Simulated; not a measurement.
Isolated molecules relaxed with PBE0-D4/def2-TZVP; ΔE leaves out vibrations. CCSD(T)/CBS adds triple-zeta CCSD(T) − MP2 to the extrapolated MP2 energy (def2 sets, frozen cores). This one scheme is used for every species. Functionals use def2-TZVPP. B3LYP here is the variant with VWN-RPA as its local correlation; programs differ in this. One conformer a species, not always the lowest.

Consider the cleavage of the Al–B bond: `C[B](C)[AlH2]` + `N[SiH2][SiH3]` → `[AlH2][NH][SiH2][SiH3]` + `CBC`.

`C[B](C)[AlH2]`:

```xyz
12

C     1.244    0.039    0.976
B     0.025   -0.010   -0.008
C     0.260   -0.647   -1.421
Al   -1.891    0.764    0.559
H     1.251    0.848    1.710
H     1.153   -0.892    1.561
H     2.220   -0.011    0.480
H     0.531    0.211   -2.058
H    -0.605   -1.110   -1.902
H     1.111   -1.335   -1.464
H    -2.957   -0.114    1.363
H    -2.342    2.256    0.203
```

`N[SiH2][SiH3]`:

Cartesian coordinates in Å:
```
N 0.970 0.106 1.500
Si -0.286 0.687 0.471
Si -0.320 -0.615 -1.474
H 1.022 -0.877 1.715
H 1.258 0.658 2.293
H 0.024 2.106 0.148
H -1.662 0.677 1.060
H -0.446 -2.058 -1.121
H 0.925 -0.440 -2.269
H -1.486 -0.244 -2.323
```

`[AlH2][NH][SiH2][SiH3]`:

```xyz
12

Al   -0.617   -2.569    0.054
N    -0.102   -0.989    0.700
Si    0.919    0.210   -0.020
Si   -0.197    2.253   -0.302
H    -0.074   -3.000   -1.366
H    -1.590   -3.440    0.949
H    -0.468   -0.736    1.610
H     1.344   -0.318   -1.346
H     2.149    0.458    0.789
H     0.712    3.299   -0.848
H    -0.723    2.733    1.008
H    -1.352    2.098   -1.229
```

`CBC`:

Cartesian coordinates in Å:
```
C -0.405 1.018 0.842
B -0.169 -0.434 0.330
C 0.505 -0.764 -1.035
H 0.383 1.198 1.591
H -1.345 1.145 1.384
H -0.305 1.798 0.084
H -0.529 -1.350 1.025
H 1.141 -1.653 -1.009
H 1.046 0.066 -1.496
H -0.322 -1.023 -1.716
```

```csv
level,ΔE (kJ/mol),difference from CCSD(T)/CBS
PBE-D4,-135.3,15.3
r2SCAN-D4,-150.2,0.4
PBE0-D4,-139.1,11.5
B3LYP-D4,-150.7,-0.1
ωB97X-V,-147.3,3.3
ωB97M-V,-152.0,-1.4
B2PLYP,-154.8,-4.2
PBE,-134.4,16.2
r2SCAN,-149.9,0.7
PBE0,-138.4,12.2
B3LYP,-149.4,1.2
HF/def2-TZVPP,-158.4,-7.8
MP2/def2-TZVPP,-160.4,-9.8
SCS-MP2/def2-TZVPP,-159.6,-9.0
CCSD/def2-TZVPP,-152.1,-1.5
CCSD(T)/def2-TZVPP,-151.9,-1.3
HF/def2-QZVPP,-159.5,-8.9
MP2/def2-QZVPP,-160.0,-9.4
SCS-MP2/def2-QZVPP,-159.2,-8.6
HF/CBS(def2),-159.6,-9.0
MP2/CBS(def2),-159.1,-8.5
CCSD/CBS(def2),-150.8,-0.2
CCSD(T)/CBS,-150.6,0
```

Largest T1 diagnostic among the species: 0.013.

From PBE to PBE0 (25 % exact exchange), in def2-TZVPP and without D4, ΔE moves by −3.9 kJ/mol.

CCSD(T)/CBS has its own doubt, a few kJ/mol and more with outer-core shells, so smaller differences from it don't rank the levels.

Wall times of runs on species here (10 to 12 atoms): PBE-D4/def2-TZVPP single point (4 runs), 2.5 to 6 s each on 2 to 4 threads; B3LYP-D4/def2-TZVPP single point (4 runs), 4.4 to 11 s each on 2 to 4 threads; wB97X-V/def2-TZVPP single point (4 runs), 7.5 to 15 s each on 2 to 4 threads; CCSD(T)/def2-QZVPP single point, 20 s on one NVIDIA H100 GPU, with 2 threads; PBE0-D4/def2-TZVP relaxation (4 runs), 31 to 46 s each on 2 to 4 threads; PBE0-D4/def2-TZVP vibrational analysis (2 runs), 88 s to 3.7 min each on 2 threads. The processor was Arm Neoverse V1 (where recorded). Some hosts and some GPUs were shared, so the times are rough. The program was a development build.
